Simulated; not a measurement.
Results of a calculation; reference values are marked as such.
Exchange energies: the exact (Fock) value of the Kohn-Sham orbitals and density-functional approximations, in hartree. Species: Rn [Rn]; Gd3+ [Xe] 4f7. Level of theory: non-relativistic Kohn-Sham, LDA (Slater exchange, Perdew-Wang correlation), spin-polarised, spherical densities, point nucleus (a radial shooting solver on a logarithmic mesh with Libxc functionals). Every spin shell is full or empty, so the densities are truly spherical. Functionals are evaluated on that one density, not self-consistently.

functional,Rn,Gd3+
exact,-387.267,-235.689
LDA,-372.89,-225.78
B88,-387.37,-236.06
PBEsol,-380.37,-231.17
revPBE,-386.12,-235.30
RPBE,-386.24,-235.40
WC,-384.80,-234.22
EV93,-385.03,-234.93
TPSS,-385.41,-235.07
revTPSS,-383.66,-233.76
MS2,-384.55,-234.41
TASK,-380.34,-231.05

Time and hardware: of two timed runs behind this, the shorter needed 0.18 s of wall time and the longer 0.2 s, on one thread (processor not recorded).
